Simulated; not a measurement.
Spin states of silicon monosulfide, started from a rough parent molecule geometry. Each multiplicity (1, 3) was relaxed separately, from its own PBE0/def2-TZVP geometry; that of the singlet:

```xyz
2

Si     0.9649    -0.0068     0.0042
S     -0.9649     0.0068    -0.0042
```

Charge 0. Energies are electronic, without zero-point terms. Runs at multiplicity 5 are not shown (unconverged, doubtful or too high), so this orders the listed states alone. The multiplicity alone is fixed; the spatial state is the one that the search reached.

Q: Which multiplicity is lowest with frozen-core CCSD(T)/def2-TZVP (unrestricted), and by how much?

A: Singlet < triplet. The singlet lies lowest; the triplet follows 70.8 kcal/mol above it.

```csv
state,ΔE (kcal/mol),<S²> of the reference,point group,bonding,Hessian
singlet,0.0,0.00,C∞v,same bonds,minimum
triplet,70.8,2.04,C∞v,same bonds,minimum
```

- singlet: Bonds (Å): Si1–S2 1.946.
- triplet: Bonds (Å): Si1–S2 2.182.

singlet: The T1 diagnostic is 0.022, a warning sign for a single-reference method.
